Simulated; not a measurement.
Reactions of `C[SiH](O)O[SiH](O)Cl`.

Computed with an electronic-structure code on PBE0-D4/def2-TZVP structures; ΔE is electronic, products minus reactants. CBS: MP2 limit from def2 TZ/QZ plus the TZ coupled-cluster correction, frozen cores. This one scheme is used for every species, atoms too. Functionals use def2-TZVPP. Open shells (•) are unrestricted, without spin–orbit coupling. Spin–orbit coupling would lower the free atoms: a little for C, Cl, O, Si. Bonds to Ge are less sure, by a few kJ/mol each and by 10 to 20 or more in all where they break to atoms, as the def2 sets lack core-valence functions. Scalar relativity is left out up to krypton. One conformer a species, not always the lowest.

```csv
reaction,CCSD(T)/CBS(def2) (kcal/mol)
`C[Si@@H](O)O[Si@H](O)Cl` + `O[SiH2]N[SiH](O)O` → `O[SiH2]N[SiH](O)Cl` + `C[SiH](O)O[SiH](O)O`,1.3
`C[Si@@H](O)O[Si@H](O)Cl` → `[CH3]`• + `O[SiH]O[SiH](O)Cl`•,100.7
`C[Si@@H](O)O[Si@H](O)Cl` + `N[SiH](O)O` → `N[SiH](O)Cl` + `C[SiH](O)O[SiH](O)O`,?
`C[Si@@H](O)O[Si@H](O)Cl` + `C=C[Si@H](O)[Si@@H](O)Cl` → `O[Si@@H](Cl)[Si@@H](O)Cl` + `C=C[Si@@H](O)O[Si@@H](C)O`,1.0
`C[Si@@H](O)O[Si@H](O)Cl` + `CCF` → `C[SiH](O)CF` + `CO[SiH](O)Cl`,53.9
`C[Si@@H](O)O[Si@H](O)Cl` + NH₃ → `N[SiH](O)Cl` + `C[SiH](O)O`,?
`C[Si@@H](O)O[Si@H](O)Cl` + `C=[CH][GeH3]` → `C=C[Si@@H](O)O[Si@@H](C)O` + `[Cl][GeH3]`,6.7
`C[Si@@H](O)O[Si@H](O)Cl` → C• + Cl• + 7 H• + 3 O• + 2 Si•,1320.4
`C[Si@@H](O)O[Si@H](O)Cl` + H₂O → `O[SiH](O)O[SiH](O)Cl` + CH₄,-26.9
`C[Si@@H](O)O[Si@H](O)Cl` + `C[Si](O)(F)F` → `C[SiH](O)[Si](O)(F)F` + `CO[SiH](O)Cl`,?
```

**Question.** Fill in the missing values. (An estimate is asked.)

**Answer.** The calculation gave: `C[Si@@H](O)O[Si@H](O)Cl` + `N[SiH](O)O` → `N[SiH](O)Cl` + `C[SiH](O)O[SiH](O)O`: -1.0 kcal/mol; `C[Si@@H](O)O[Si@H](O)Cl` + NH₃ → `N[SiH](O)Cl` + `C[SiH](O)O`: +16.6 kcal/mol; `C[Si@@H](O)O[Si@H](O)Cl` + `C[Si](O)(F)F` → `C[SiH](O)[Si](O)(F)F` + `CO[SiH](O)Cl`: +64.5 kcal/mol.

Largest T1 diagnostic: 0.013, for `O[SiH]O[SiH](O)Cl`•.

Wall times of runs on species here (3 to 18 atoms): PBE0-D4/def2-TZVPP single point (23 runs), 0.2 to 9.5 s each on 2 to 4 threads, plus one NVIDIA H100 GPU for 10 of the runs; PBE0-D4/def2-TZVP vibrational analysis (12 runs), 0.8 s to 2.9 min each on 2 to 4 threads. They ran on various AMD EPYC and Intel Xeon processors (where recorded). Some hosts and some GPUs were shared, and the program was a development build.
